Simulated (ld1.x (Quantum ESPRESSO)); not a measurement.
## Debugging a pseudopotential input (cobalt, ld1.x (Quantum ESPRESSO) 7.5)

Command:

```bash
ld1.x < Co.in > Co.out
```

Input:

```
&input
   title='Co', zed=27., rel=1, dft='WC', iswitch=3,
   config='[Ar] 3d7 4s0 4p0',
   nld=3, rlderiv=1.75, eminld=-11.0, emaxld=5.0, deld=0.04
 /
 &inputp
   pseudotype=3, tm=.true., lloc=-1, rcloc=1.50,
   nlcc=.true., new_core_ps=.true., rcore=0.80,
   which_augfun='PSQ', rmatch_augfun_nc=.true.,
   file_pseudopw='Co.UPF', file_wfcaegen='ae.wfc', file_wfcncgen='nc.wfc', file_beta='beta', file_chi='chi', file_wfcusgen='us.wfc'
 /
6
3S  1  0   2.00   0.00  1.25  1.60  0.0
4S  2  0   0.00   0.00  1.25  1.60  0.0
3P  2  1   6.00   0.00  1.10  1.40  0.0
4P  3  1   0.00   0.00  1.10  1.40  0.0
3D  3  2   7.00   0.00  5.50  5.50  0.0
3D  3  2   0.00  -1.10  1.30  1.50  0.0
 &test
   configts(1)='3s2 3p6 3d7 4s0 4p0'
 /
```

This is an input that runs to its end, with one change: radius of 3D set to 5.50 bohr. The unchanged file is no sound one. The ghost test of this file was not conclusive. Its overlap operator is not positive definite in a basis up to 400 Ry (lowest eigenvalue s -34.55), so the file is unfit for use: the generalised eigenproblem breaks down once the basis is large enough, and its test numbers describe a broken file.

Task: How does the run end?

Result: The program stops during the generation: "compute_q_3bess: problem with the q_i coefficients". Messages: qmax not found.

```
       r > 0.80 : true rho core
      Core charge pseudized with two Bessel functions
      Integrated core pseudo-charge :   0.32
      Wfc-us  3S rcutus= 1.615  Estimated cut-off energy=    21.88 Ry
      Wfc-us  4S rcutus= 1.615  Estimated cut-off energy=    45.41 Ry
      Wfc-us  3P rcutus= 1.390  Estimated cut-off energy=    43.82 Ry
      Wfc-us  4P rcutus= 1.390  Estimated cut-off energy=    82.93 Ry

      Wfc   3D  rcut= 5.497  Using Troullier-Martins method
      Wfc-us  3D rcutus= 1.498  Estimated cut-off energy=    65.69 Ry

     Message from routine find_qi:
     qmax not found

 %%%%%%%%%%%%%%%%%%%%%%%%%%%%%%%%%%%%%%%%%%%%%%%%%%%%%%%%%%%%%%%%%%%%%%%%%%%%%%
     Error in routine compute_q_3bess (1):
     problem with the q_i coefficients
 %%%%%%%%%%%%%%%%%%%%%%%%%%%%%%%%%%%%%%%%%%%%%%%%%%%%%%%%%%%%%%%%%%%%%%%%%%%%%%

     stopping ...
```

Cost: of two timed runs behind this (1 unconverged or failed), the shorter lasted 0.62 s of wall time and the longer 2.3 s, on one thread (processor not recorded).
